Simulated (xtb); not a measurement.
InO, doublet, from a rough starting geometry (GFN-xTB shapes and energies of metal compounds can be far from the true ones).

xtb was given this input:
```
$ xtb mol.xyz --gfn 2 --uhf 1 --opt vtight --json

# file mol.xyz
2

In     0.08613498    -0.04181807    -0.93101879
O     -0.06483136     0.09161760     0.89975378
```

Q: What does this run give for the total energy at the end of the optimisation, dipole moment?

A: 
```yaml
total_energy_at_the_end_of_the_optimisation: -5.236239 Ha
dipole_moment: 5.10 D
```
